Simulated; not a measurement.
H3SSi, SMILES `[SiH3][S+]` (charge 1, multiplicity 3).

Cartesian coordinates (Å):
```xyz
5

Si    -0.2769     0.0137     0.0044
S      1.9588    -0.0971    -0.0314
H     -0.6248    -0.9099    -1.0939
H     -0.4943     1.4514    -0.2533
H     -0.5629    -0.4581     1.3742
```
Charge +1, spin multiplicity 3.

Problem. Give the CASSCF energy and the corrected energy for frozen-core SC-NEVPT2@CASSCF(2e,2o)/cc-pVTZ // B3LYP-D3(BJ)/def2-TZVP.

Solution. 
```json
{
  "CASSCF energy": "-687.9227 Ha",
  "corrected_energy": "-688.1657 Ha"
}
```
